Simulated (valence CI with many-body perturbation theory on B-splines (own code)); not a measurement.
The numbers below are computed, except where a source is named.
**Ladder of approximations for Ra XLVIII**

Method: relativistic CI+MBPT: five valence electrons over a frozen Dirac-Fock core [Kr], a basis of 7 s, 7 p, 8 d, 6 f, 4 g, 1 h functions for each j, with the one-electron correlation potential Σ1, the two-electron term Σ2, the three-electron term Σ3, Breit, model QED; selected CI, second order for the rest (own B-spline code, finite nucleus).

The last digits are not significant, and no measured levels were compared; by estimate large intervals hold to a few tenths of a per cent, small ones and those within an open d or f shell to about a per cent. The list stops below the first excitations out of the core. Only levels of the ground parity were solved; by the run's estimate the other parity begins above the list, which can be wrong where configurations are misplaced.

Each rung adds one term. CI alone is the Dirac-Coulomb CI over the frozen core; QED comes last and gives the full result, which names the levels. Energies are above (4d3/2^4 4d5/2) J=5/2 on the same rung, in cm⁻¹.

Levels are named by their leading jj configuration (3d3/2^4 stands for four electrons in 3d with j = 3/2), which in mixed levels can hold well under half, so a name can repeat and another be missing. Letters in brackets count levels of one name in rising energy.

| Level | CI alone |
| --- | --- |
| (4d3/2^3 4d5/2^2) J=5/2 [a] | 312017 |
| (4d3/2^3 4d5/2^2) J=7/2 [a] | 362885 |
| (4d3/2^3 4d5/2^2) J=3/2 [a] | 367000 |
| (4d3/2^3 4d5/2^2) J=11/2 | 376598 |
| (4d3/2^3 4d5/2^2) J=9/2 | 394622 |
| (4d3/2^3 4d5/2^2) J=5/2 [b] | 407307 |
| (4d3/2^3 4d5/2^2) J=1/2 | 421203 |
| (4d3/2^3 4d5/2^2) J=7/2 [b] | 426092 |
| (4d3/2^3 4d5/2^2) J=3/2 [b] | 492801 |
| (4d3/2^2 4d5/2^3) J=5/2 [a] | 667608 |
| (4d3/2^2 4d5/2^3) J=7/2 [a] | 708061 |
| (4d3/2^2 4d5/2^3) J=11/2 | 717606 |
| (4d3/2^2 4d5/2^3) J=9/2 [a] | 722258 |
| (4d3/2^2 4d5/2^3) J=1/2 [a] | 733784 |
| (4d3/2^2 4d5/2^3) J=13/2 | 745491 |
| (4d3/2^2 4d5/2^3) J=3/2 [a] | 739700 |

Problem. What do these energies become with core correlation, Breit and QED?

Solution. (4d3/2^3 4d5/2^2) J=5/2 [a] 311049 (-968); (4d3/2^3 4d5/2^2) J=7/2 [a] 357457 (-5428); (4d3/2^3 4d5/2^2) J=3/2 [a] 363967 (-3033); (4d3/2^3 4d5/2^2) J=11/2 367311 (-9287); (4d3/2^3 4d5/2^2) J=9/2 386252 (-8369); (4d3/2^3 4d5/2^2) J=5/2 [b] 400510 (-6797); (4d3/2^3 4d5/2^2) J=1/2 415646 (-5558); (4d3/2^3 4d5/2^2) J=7/2 [b] 416933 (-9159); (4d3/2^3 4d5/2^2) J=3/2 [b] 487527 (-5274); (4d3/2^2 4d5/2^3) J=5/2 [a] 663693 (-3915); (4d3/2^2 4d5/2^3) J=7/2 [a] 699792 (-8269); (4d3/2^2 4d5/2^3) J=11/2 705752 (-11854); (4d3/2^2 4d5/2^3) J=9/2 [a] 711606 (-10652); (4d3/2^2 4d5/2^3) J=1/2 [a] 726662 (-7122); (4d3/2^2 4d5/2^3) J=13/2 729703 (-15789); (4d3/2^2 4d5/2^3) J=3/2 [a] 735146 (-4554).

Problem. How does the ionisation energy move along the ladder, and which term matters most?

Solution. CI alone 2540.1, + Σ1 2542.9, + Σ2 2546.6, + Σ3 2546.6, + Breit 2545.4, + QED 2545.5 eV. The largest step is Σ2, 3.7 eV. NIST lists 2544 ± 4 eV (theoretical).

The calculation behind this took 2.3 min of wall time on one thread of AMD EPYC 9R45 (Zen 5). The host was shared, so the time is rough.
